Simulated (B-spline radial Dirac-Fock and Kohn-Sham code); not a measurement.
**Electron momentum distribution of Fm⁸³⁺: Compton profiles**

System: the Fm⁸³⁺ ion in the configuration [Ne] 3s2 3p5.

The computed values come from a radial B-spline solver: the impulse approximation on Dirac-Fock orbitals of the configuration average with a finite nucleus. pz is in atomic units of momentum; subshell profiles are per electron, for a selection of subshells; open shells are spread over both j values by their weights.

```
  pz   J total   J 2p1/2   J 2p3/2   J 3p1/2   J 3p3/2
   0    0.3789    0.0110    0.0136    0.0276    0.0309
0.92    0.3779    0.0110    0.0136    0.0276    0.0309
 1.3    0.3769    0.0110    0.0136    0.0276    0.0309
 1.9    0.3747    0.0110    0.0136    0.0276    0.0309
 2.8    0.3698    0.0110    0.0136    0.0275    0.0308
   4    0.3604    0.0110    0.0136    0.0274    0.0306
 5.8    0.3406    0.0110    0.0136    0.0269    0.0297
 8.4    0.3022    0.0110    0.0135    0.0250    0.0267
  12    0.2404    0.0108    0.0132    0.0201    0.0195
  18    0.1544    0.0103    0.0121   0.00989   0.00762
  25    0.1017   0.00904   0.00984   0.00299   0.00222
  37   0.05901   0.00621   0.00559   0.00116   0.00164
  53   0.02857   0.00313   0.00212  0.000942  0.000883
  77   0.01139   0.00103  0.000465  0.000362  0.000202
 110  0.004444  0.000266  7.43e-05  9.24e-05  3.07e-05
```

J(0) = 0.3789. The 3p3/2 subshell gives the largest part, 27 %.

Mean momentum ⟨p⟩ by subshell (a.u.): 1s1/2 132, 2s1/2 47.4, 2p1/2 60.7, 2p3/2 46.2, 3s1/2 24.8, 3p1/2 29.2, 3p3/2 25.0.
